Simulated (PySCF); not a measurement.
Spectrum to structure. Level of theory: PySCF, TDDFT B3LYP/def2-SVPD, vertical, gas phase, core orbitals frozen in the response. Geometries: GFN2-xTB, one conformer each.

```json
{"state": "S1", "ν̃ (cm⁻¹)": "41310", "f": "0.232", "main configurations (H = HOMO, L = LUMO)": "H→L (92%)"}
{"state": "S2", "ν̃ (cm⁻¹)": "44370", "f": "0.028", "main configurations (H = HOMO, L = LUMO)": "H→L+1 (93%)"}
{"state": "S3", "ν̃ (cm⁻¹)": "46570", "f": "0.023", "main configurations (H = HOMO, L = LUMO)": "H→L+2 (68%), H-1→L (28%)"}
{"state": "S4", "ν̃ (cm⁻¹)": "47990", "f": "0.053", "main configurations (H = HOMO, L = LUMO)": "H-1→L (41%), H→L+3 (32%), H→L+2 (20%)"}
{"state": "S5", "ν̃ (cm⁻¹)": "49580", "f": "0.020", "main configurations (H = HOMO, L = LUMO)": "H→L+3 (42%), H-2→L (27%), H-1→L (11%)"}
{"state": "S6", "ν̃ (cm⁻¹)": "50100", "f": "0.0061", "main configurations (H = HOMO, L = LUMO)": "H→L+4 (58%), H-1→L+1 (26%)"}
{"state": "S7", "ν̃ (cm⁻¹)": "50340", "f": "0.015", "main configurations (H = HOMO, L = LUMO)": "H-2→L (58%), H→L+3 (12%), H-1→L (9%)"}
{"state": "S8", "ν̃ (cm⁻¹)": "51130", "f": "0.0025", "main configurations (H = HOMO, L = LUMO)": "H→L+5 (49%), H→L+4 (23%), H-1→L+1 (14%)"}
```

Orbital energies (eV): HOMO-3 -7.94, HOMO-2 -7.63, HOMO-1 -7.19, HOMO -6.17, LUMO -0.53, LUMO+1 0.17, LUMO+2 0.46.

**Question.** Which structure fits? All have the formula C7H7OP.
A. `Cc1cc(C=O)ccp1`
B. `CC(=O)c1ccpcc1`
C. `C#CCPC1=CC=CO1`

**Answer.** C. Its S1, at 5.12 eV, is the highest among the candidates; the nearest of the others has S1 at 3.46 eV. S1 is HOMO→LUMO (92%). Löwdin shares by element: HOMO carbon 50% or more, phosphorus 20% (atoms not listed hold the other 31%); LUMO carbon 30% or more, phosphorus 16%, oxygen 13% (atoms not listed hold the other 41%). At the same level the other candidates give, for their lowest levels:
- `Cc1cc(C=O)ccp1`: 3.41 eV (f 0.000); 4.19 eV (f 0.060); 4.29 eV (f 0.009); 4.48 eV (f 0.241); 5.27 eV (f 0.000); T1 2.80 eV; HOMO -7.23, LUMO -2.75 eV
- `CC(=O)c1ccpcc1`: 3.46 eV (f 0.000); 4.39 eV (f 0.011); 4.49 eV (f 0.039); 4.56 eV (f 0.279); 5.18 eV (f 0.000); T1 2.91 eV; HOMO -7.26, LUMO -2.60 eV

Conformer computed: `[CH:1]#[C:2][CH2:3][PH:4][c:5]1[cH:6][cH:7][cH:8][o:9]1`: C2–C3–P4–C5 -49°, C3–P4–C5–C6 110°.
Triplets come from the Tamm–Dancoff approximation.

Timing: 3 timed runs behind this (TDDFT B3LYP/def2-SVPD; inputs of 16 atoms) took 48 s to 1.8 min of wall time each, on one thread of various Arm Neoverse and Intel Xeon processors. The hosts were shared with other jobs, which can slow a run.
